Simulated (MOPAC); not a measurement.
MOPAC input (PM6):

```
PM6 FORCE THERMO(298,298) PRECISE LET CHARGE=1 GEO-OK AUX(PRECISION=9) THREADS=1
HCl2Se

Se    0.22194966 1   -0.18391392 1    0.66234537 1
Cl    0.89435500 1    1.45123309 1   -0.68759623 1
Cl   -1.27910224 1   -1.13332533 1   -0.67682579 1
H    -0.78799947 1    0.66826715 1    1.34706051 1
```

From the last part of the output:

```
     H    4   3.258985   0.270919   0.270863   3.321265

          HEAT OF FORMATION =     171.330497 KCALS/MOLE

          ZERO POINT ENERGY       7.097 KCAL/MOL

           NORMAL COORDINATE ANALYSIS (Total motion = 1 Angstrom)

   Root No.       1         2         3         4         5         6

                 1 A'      2 A'      1 A"      3 A'      2 A"      4 A'

                 127.3     458.9     463.6     747.1     801.2    2366.3

           1   -0.1033   -0.1392   -0.1917   -0.0050   -0.0063    0.0007
           2   -0.1205   -0.1623    0.1644   -0.0059    0.0054    0.0008
           3    0.0020   -0.0009    0.0000   -0.0137   -0.0000   -0.0123
           4   -0.1056    0.3623    0.3703   -0.0075   -0.0066    0.0006
           5    0.3264    0.0019    0.0000   -0.0000   -0.0009    0.0000
           6   -0.0023    0.0009    0.0001    0.0139    0.0120   -0.0002
           7    0.3387   -0.0534    0.0564    0.0011   -0.0001   -0.0001
           8   -0.0547    0.3583   -0.3660   -0.0074    0.0066    0.0005
           9   -0.0023    0.0009   -0.0001    0.0139   -0.0120   -0.0002
          10   -0.1010    0.0395    0.0052    0.6171    0.7319   -0.0721
          11   -0.1177    0.0461   -0.0044    0.7196   -0.6277   -0.0841
          12    0.0022    0.0101   -0.0000    0.0948   -0.0000    0.9802

           MASS-WEIGHTED COORDINATE ANALYSIS (NORMAL COORDINATES)

   Root No.       1         2         3         4         5         6

                 1 A'      2 A'      1 A"      3 A'      2 A"      4 A'

                 127.3     458.9     463.6     747.1     801.2    2366.3

           1   -0.2853   -0.3441   -0.4434   -0.0458   -0.0575    0.0063
           2   -0.3327   -0.4013    0.3802   -0.0535    0.0493    0.0074
           3    0.0055   -0.0023    0.0000   -0.1248   -0.0000   -0.1099
           4   -0.1954    0.6001    0.5740   -0.0455   -0.0401    0.0033
           5    0.6038    0.0031    0.0000   -0.0001   -0.0054    0.0000
           6   -0.0042    0.0015    0.0001    0.0849    0.0732   -0.0013
           7    0.6265   -0.0884    0.0875    0.0068   -0.0007   -0.0005
           8   -0.1011    0.5936   -0.5673   -0.0450    0.0405    0.0033
           9   -0.0042    0.0015   -0.0001    0.0849   -0.0732   -0.0013
          10   -0.0315    0.0110    0.0013    0.6350    0.7516   -0.0727
          11   -0.0367    0.0129   -0.0012    0.7404   -0.6445   -0.0847
          12    0.0007    0.0028   -0.0000    0.0976   -0.0000    0.9876

          DESCRIPTION OF VIBRATIONS

 VIBRATION          1    1A'         ATOM PAIR     ENERGY CONTRIBUTION    RADIAL
 FREQUENCY           127.33         Se1 -- Cl3         +33.6% ( 87.1%)      0.9%
 TRANSITION DIPOLE   0.7869         Se1 -- Cl2         +33.6% ( 87.1%)      0.9%
 TRAVEL (Ang.)       0.1917         Se1 -- H 4         +32.8% ( 86.1%)      1.2%
 REDUCED MASS       14.4170
 EFFECTIVE MASS     52.6310
 FORCE CONSTANT      0.1377

 VIBRATION          2    2A'         ATOM PAIR     ENERGY CONTRIBUTION    RADIAL
 FREQUENCY           458.93         Se1 -- Cl3         +46.1% ( 73.0%)     84.5%
 TRANSITION DIPOLE   0.6786         Se1 -- Cl2         +46.1% ( 73.0%)     84.5%
 TRAVEL (Ang.)       0.0978         Se1 -- H 4          +7.8% ( 30.1%)      0.8%
 REDUCED MASS       15.3617
 EFFECTIVE MASS     45.9073
 FORCE CONSTANT      1.9062

 VIBRATION          3    1A"         ATOM PAIR     ENERGY CONTRIBUTION    RADIAL
 FREQUENCY           463.61         Se1 -- Cl3         +45.1% ( 75.5%)     87.7%
 TRANSITION DIPOLE   2.7374         Se1 -- Cl2         +45.1% ( 75.5%)     87.7%
 TRAVEL (Ang.)       0.0928         Se1 -- H 4          +9.7% ( 35.0%)      0.0%
 REDUCED MASS       16.8842
 EFFECTIVE MASS     48.4078
 FORCE CONSTANT      2.1381

 VIBRATION          4    3A'         ATOM PAIR     ENERGY CONTRIBUTION    RADIAL
 FREQUENCY           747.06         Se1 -- H 4         +99.4% ( 98.2%)      1.2%
 TRANSITION DIPOLE   0.2961         Se1 -- Cl3          +0.3% (  5.4%)      0.0%
 TRAVEL (Ang.)       0.3050         Se1 -- Cl2          +0.3% (  5.4%)      0.0%
 REDUCED MASS        0.9700
 EFFECTIVE MASS      1.6867
 FORCE CONSTANT      0.3190

 VIBRATION          5    2A"         ATOM PAIR     ENERGY CONTRIBUTION    RADIAL
 FREQUENCY           801.18         Se1 -- H 4         +99.9% ( 98.6%)      0.0%
 TRANSITION DIPOLE   0.2002
 TRAVEL (Ang.)       0.2939
 REDUCED MASS        0.9746
 EFFECTIVE MASS      1.2563
 FORCE CONSTANT      0.3686

 VIBRATION          6    4A'         ATOM PAIR     ENERGY CONTRIBUTION    RADIAL
 FREQUENCY          2366.31         Se1 -- H 4        +100.0% (100.0%)    100.0%
 TRANSITION DIPOLE   1.3422
 TRAVEL (Ang.)       0.1692
 REDUCED MASS        0.9952
 EFFECTIVE MASS      1.2109
 FORCE CONSTANT      3.2831

      SYMMETRY NUMBER FOR POINT-GROUP Cs  =  1

          SYSTEM IS A GROUND STATE

 HCl2Se

          MOLECULE IS NOT LINEAR

          THERE ARE  6 GENUINE VIBRATIONS IN THIS SYSTEM
          THIS THERMODYNAMICS CALCULATION IS LIMITED TO
          MOLECULES WHICH HAVE NO INTERNAL ROTATIONS

                    CALCULATED THERMODYNAMIC PROPERTIES
                                          *
   TEMP. (K)   PARTITION FUNCTION   H.O.F.    ENTHALPY  HEAT CAPACITY ENTROPY
                                   KCAL/MOL   CAL/MOLE    CAL/K/MOL  CAL/K/MOL

 298.00  VIB.     0.2872D+01                   856.0954     5.9889     4.9695
         ROT.     0.1649D+06                   888.2803     2.9808    26.8534
         INT.     0.4737D+06                  1744.3757     8.9697    31.8229
         TRA.     0.1792D+28                  1480.4672     4.9680    40.9417
         TOT.                      171.330    3224.8429    13.9377    72.7646

   *: NOTE: HEATS OF FORMATION ARE RELATIVE TO THE
            ELEMENTS IN THEIR STANDARD STATE AT 298K
              (=  Standard Enthalpy of Formation).

            Hvib:  Zero-point energy is not included.
                   frequencies of less than zero cm-1 are not included.
            Hrot = (3/2)RT
            Htra = (3/2)RT + pV = (5/2)RT

            Heat capacity is Cp, not Cv

          For more information, see: HTTP://OpenMOPAC.net/Manual/thermochemistry.html

           FORCE CONSTANT IN CARTESIAN COORDINATES (Millidynes/A)

    ATOM   CHEMICAL       X               Y               Z
   NUMBER   SYMBOL  FORCE CONSTANT  FORCE CONSTANT  FORCE CONSTANT

      1      Se        3.351546        3.268108        3.551020
      2      Cl        3.123153        0.123858        0.155982
      3      Cl        0.202195        3.044817        0.155982
      4       H        0.366478        0.363904        3.246339

 **********************
 *                    *
 * JOB ENDED NORMALLY *
 *                    *
 **********************
```

The dipole moment of an ion depends on the origin.
